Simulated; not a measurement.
Born–Oppenheimer molecular dynamics of C₂H₇BSSi (12 atoms, charge 0, multiplicity 1). It starts from a relaxed structure.

The calculation used an electronic-structure code, RKS PBE0-D4/STO-3G.

```yaml
ensemble: NVT, Langevin thermostat
time_step: 0.5 fs
steps_asked: 250
set_temperature: 300 K
friction: 0.001 /fs
seed: 910870
```

Frames 0.5 fs apart, positions in Å, forces in eV/Å.

Velocities at 70.0 fs (Å/ps):

```
B -6.58 0.10 -1.43
Si 0.12 0.50 0.33
C -3.65 -1.54 -2.08
C 1.86 2.84 2.62
S 1.38 -0.64 -3.23
H 18.83 -3.14 -11.78
H 8.70 10.17 -3.18
H -25.66 0.35 2.94
H 3.86 4.63 23.90
H 5.00 -3.02 4.42
H 9.84 -27.69 16.89
H -8.85 -4.00 -1.81
```

```xyz
12
Properties=species:S:1:pos:R:3:forces:R:3 time_fs=70.0 energy_less_start_eV=0.151 T=156
B -0.560 1.977 -0.091 0.37 1.06 1.03
Si 0.046 0.162 -0.188 -0.10 -0.28 -0.10
C 1.056 -0.591 1.218 0.08 -0.18 0.42
C -0.931 -1.057 -1.216 -0.53 0.12 -0.41
S 0.587 -0.540 -2.106 -0.42 -0.04 0.00
H -0.097 2.664 0.802 -0.59 -0.59 -1.00
H -1.341 2.487 -0.828 0.37 -0.36 0.21
H 0.414 -0.980 2.035 0.18 0.28 -0.43
H 1.717 0.176 1.667 -0.22 -0.38 -0.23
H 1.684 -1.444 0.886 -0.32 0.57 0.02
H -0.875 -2.084 -0.830 -0.28 0.00 -0.21
H -1.938 -0.828 -1.691 1.45 -0.19 0.70
12
Properties=species:S:1:pos:R:3:forces:R:3 time_fs=70.5 energy_less_start_eV=0.174 T=139
B -0.564 1.978 -0.092 0.51 0.99 1.03
Si 0.046 0.162 -0.188 -0.10 -0.23 -0.15
C 1.054 -0.592 1.217 0.15 -0.06 0.79
C -0.930 -1.055 -1.214 -0.56 -0.51 -0.25
S 0.588 -0.541 -2.108 -0.45 -0.02 0.04
H -0.088 2.662 0.795 -0.62 -0.55 -0.95
H -1.336 2.491 -0.829 0.29 -0.34 0.17
H 0.402 -0.980 2.036 0.36 0.33 -0.62
H 1.719 0.178 1.678 -0.42 -0.59 -0.40
H 1.686 -1.445 0.888 -0.37 0.60 0.04
H -0.870 -2.097 -0.822 -0.32 0.59 -0.44
H -1.941 -0.830 -1.691 1.52 -0.21 0.74
12
Properties=species:S:1:pos:R:3:forces:R:3 time_fs=71.0 energy_less_start_eV=0.195 T=129
B -0.567 1.978 -0.092 0.64 0.86 0.98
Si 0.046 0.162 -0.188 -0.10 -0.18 -0.20
C 1.052 -0.593 1.216 0.18 0.06 1.09
C -0.929 -1.054 -1.213 -0.47 -1.05 -0.07
S 0.588 -0.541 -2.109 -0.48 0.00 0.09
H -0.081 2.658 0.785 -0.61 -0.47 -0.84
H -1.331 2.495 -0.830 0.19 -0.30 0.11
H 0.390 -0.979 2.036 0.50 0.35 -0.76
H 1.719 0.178 1.689 -0.58 -0.74 -0.53
H 1.688 -1.445 0.890 -0.39 0.58 0.04
H -0.866 -2.110 -0.815 -0.36 1.08 -0.62
H -1.940 -0.833 -1.689 1.47 -0.19 0.72
12
Properties=species:S:1:pos:R:3:forces:R:3 time_fs=71.5 energy_less_start_eV=0.205 T=124
B -0.570 1.979 -0.093 0.75 0.67 0.89
Si 0.046 0.162 -0.188 -0.11 -0.14 -0.25
C 1.051 -0.593 1.216 0.17 0.19 1.29
C -0.929 -1.053 -1.212 -0.26 -1.50 0.12
S 0.589 -0.541 -2.111 -0.52 0.02 0.14
H -0.076 2.654 0.774 -0.56 -0.34 -0.67
H -1.324 2.498 -0.830 0.07 -0.25 0.03
H 0.380 -0.977 2.033 0.59 0.35 -0.83
H 1.718 0.176 1.699 -0.67 -0.81 -0.62
H 1.688 -1.443 0.892 -0.39 0.52 0.03
H -0.863 -2.119 -0.810 -0.39 1.45 -0.75
H -1.935 -0.836 -1.685 1.29 -0.15 0.63
12
Properties=species:S:1:pos:R:3:forces:R:3 time_fs=72.0 energy_less_start_eV=0.204 T=123
B -0.573 1.980 -0.093 0.83 0.43 0.76
Si 0.046 0.162 -0.188 -0.11 -0.10 -0.30
C 1.049 -0.594 1.216 0.11 0.32 1.38
C -0.928 -1.052 -1.210 0.06 -1.82 0.31
S 0.590 -0.542 -2.113 -0.55 0.04 0.19
H -0.072 2.648 0.761 -0.48 -0.18 -0.45
H -1.318 2.501 -0.830 -0.05 -0.20 -0.06
H 0.370 -0.974 2.029 0.63 0.31 -0.84
H 1.716 0.173 1.707 -0.70 -0.81 -0.67
H 1.687 -1.440 0.894 -0.35 0.41 0.01
H -0.861 -2.126 -0.806 -0.40 1.67 -0.83
H -1.927 -0.839 -1.679 1.00 -0.07 0.49
12
Properties=species:S:1:pos:R:3:forces:R:3 time_fs=72.5 energy_less_start_eV=0.193 T=130
B -0.576 1.981 -0.093 0.87 0.16 0.60
Si 0.046 0.163 -0.188 -0.11 -0.06 -0.35
C 1.047 -0.595 1.216 0.03 0.44 1.36
C -0.928 -1.051 -1.209 0.46 -2.00 0.50
S 0.590 -0.542 -2.114 -0.58 0.06 0.25
H -0.069 2.642 0.747 -0.36 0.02 -0.20
H -1.311 2.503 -0.831 -0.17 -0.14 -0.15
H 0.363 -0.970 2.022 0.61 0.24 -0.76
H 1.712 0.167 1.713 -0.66 -0.74 -0.66
H 1.686 -1.436 0.896 -0.29 0.28 -0.03
H -0.860 -2.127 -0.804 -0.40 1.75 -0.85
H -1.916 -0.843 -1.673 0.61 0.02 0.30
12
Properties=species:S:1:pos:R:3:forces:R:3 time_fs=73.0 energy_less_start_eV=0.178 T=141
B -0.578 1.982 -0.093 0.88 -0.14 0.39
Si 0.046 0.163 -0.188 -0.11 -0.03 -0.40
C 1.046 -0.595 1.216 -0.06 0.54 1.23
C -0.927 -1.051 -1.208 0.90 -2.06 0.66
S 0.591 -0.542 -2.116 -0.61 0.07 0.30
H -0.067 2.635 0.733 -0.22 0.23 0.09
H -1.305 2.506 -0.831 -0.28 -0.09 -0.23
H 0.357 -0.966 2.014 0.52 0.14 -0.62
H 1.707 0.160 1.717 -0.58 -0.60 -0.61
H 1.684 -1.432 0.898 -0.22 0.13 -0.07
H -0.859 -2.125 -0.804 -0.38 1.69 -0.82
H -1.903 -0.846 -1.666 0.15 0.13 0.09
12
Properties=species:S:1:pos:R:3:forces:R:3 time_fs=73.5 energy_less_start_eV=0.165 T=144
B -0.581 1.983 -0.093 0.85 -0.42 0.16
Si 0.046 0.163 -0.188 -0.11 0.00 -0.44
C 1.044 -0.596 1.216 -0.16 0.61 1.00
C -0.926 -1.051 -1.206 1.36 -1.98 0.79
S 0.591 -0.542 -2.118 -0.64 0.08 0.36
H -0.065 2.629 0.719 -0.07 0.46 0.37
H -1.300 2.509 -0.832 -0.36 -0.05 -0.29
H 0.352 -0.961 2.004 0.39 0.01 -0.42
H 1.700 0.152 1.720 -0.43 -0.40 -0.52
H 1.682 -1.427 0.899 -0.14 -0.03 -0.12
H -0.860 -2.119 -0.806 -0.34 1.48 -0.74
H -1.891 -0.849 -1.659 -0.33 0.25 -0.14
12
Properties=species:S:1:pos:R:3:forces:R:3 time_fs=74.0 energy_less_start_eV=0.161 T=147
B -0.583 1.984 -0.092 0.78 -0.67 -0.08
Si 0.046 0.163 -0.188 -0.11 0.02 -0.47
C 1.042 -0.596 1.217 -0.26 0.65 0.68
C -0.925 -1.052 -1.204 1.75 -1.75 0.84
S 0.591 -0.543 -2.119 -0.66 0.09 0.41
H -0.063 2.624 0.707 0.07 0.66 0.64
H -1.296 2.511 -0.834 -0.42 -0.03 -0.32
H 0.349 -0.957 1.993 0.21 -0.13 -0.19
H 1.692 0.142 1.722 -0.24 -0.15 -0.38
H 1.679 -1.422 0.900 -0.06 -0.19 -0.16
H -0.861 -2.109 -0.809 -0.30 1.13 -0.61
H -1.880 -0.852 -1.652 -0.78 0.36 -0.36
12
Properties=species:S:1:pos:R:3:forces:R:3 time_fs=74.5 energy_less_start_eV=0.167 T=141
B -0.585 1.985 -0.092 0.72 -0.86 -0.29
Si 0.046 0.164 -0.188 -0.09 0.05 -0.50
C 1.041 -0.596 1.218 -0.38 0.64 0.30
C -0.923 -1.053 -1.203 2.04 -1.36 0.80
S 0.592 -0.543 -2.121 -0.67 0.10 0.46
H -0.062 2.620 0.697 0.19 0.83 0.85
H -1.293 2.513 -0.837 -0.45 -0.03 -0.33
H 0.345 -0.953 1.982 0.00 -0.28 0.07
H 1.683 0.133 1.723 -0.01 0.14 -0.21
H 1.677 -1.418 0.901 0.02 -0.33 -0.21
H -0.864 -2.096 -0.814 -0.23 0.64 -0.41
H -1.870 -0.853 -1.646 -1.14 0.46 -0.53
12
Properties=species:S:1:pos:R:3:forces:R:3 time_fs=75.0 energy_less_start_eV=0.182 T=132
B -0.587 1.985 -0.092 0.65 -0.97 -0.46
Si 0.046 0.164 -0.188 -0.08 0.07 -0.52
C 1.039 -0.597 1.218 -0.49 0.58 -0.11
C -0.921 -1.054 -1.201 2.15 -0.81 0.65
S 0.592 -0.543 -2.123 -0.67 0.11 0.50
H -0.060 2.619 0.689 0.27 0.94 0.98
H -1.291 2.515 -0.840 -0.44 -0.05 -0.30
H 0.342 -0.949 1.971 -0.20 -0.42 0.32
H 1.675 0.123 1.723 0.24 0.45 -0.02
H 1.674 -1.414 0.902 0.08 -0.44 -0.24
H -0.867 -2.082 -0.820 -0.16 0.01 -0.18
H -1.863 -0.853 -1.641 -1.35 0.53 -0.64
12
Properties=species:S:1:pos:R:3:forces:R:3 time_fs=75.5 energy_less_start_eV=0.205 T=120
B -0.588 1.986 -0.092 0.61 -0.98 -0.57
Si 0.046 0.164 -0.188 -0.05 0.09 -0.53
C 1.037 -0.597 1.219 -0.59 0.47 -0.50
C -0.919 -1.055 -1.199 2.08 -0.13 0.37
S 0.592 -0.543 -2.124 -0.67 0.11 0.54
H -0.057 2.619 0.683 0.29 0.98 1.03
H -1.290 2.517 -0.845 -0.41 -0.08 -0.24
H 0.339 -0.947 1.960 -0.39 -0.55 0.55
H 1.666 0.114 1.723 0.48 0.74 0.18
H 1.671 -1.412 0.902 0.12 -0.52 -0.26
H -0.871 -2.067 -0.826 -0.08 -0.70 0.10
H -1.860 -0.852 -1.638 -1.39 0.56 -0.66
```

Of the whole run (125 fs, mean temperature of the second half 137 K): The mean temperature of the second half is 54 % below the set value. A run of 0.12 ps of so small a system gives no equilibrium averages. Limits of this set-up: minimal basis.

The run took 3.1 min on 1 thread of AMD EPYC 9R45 96-Core Processor (Zen 5), with other jobs on the host, peak memory 0.11 GiB.
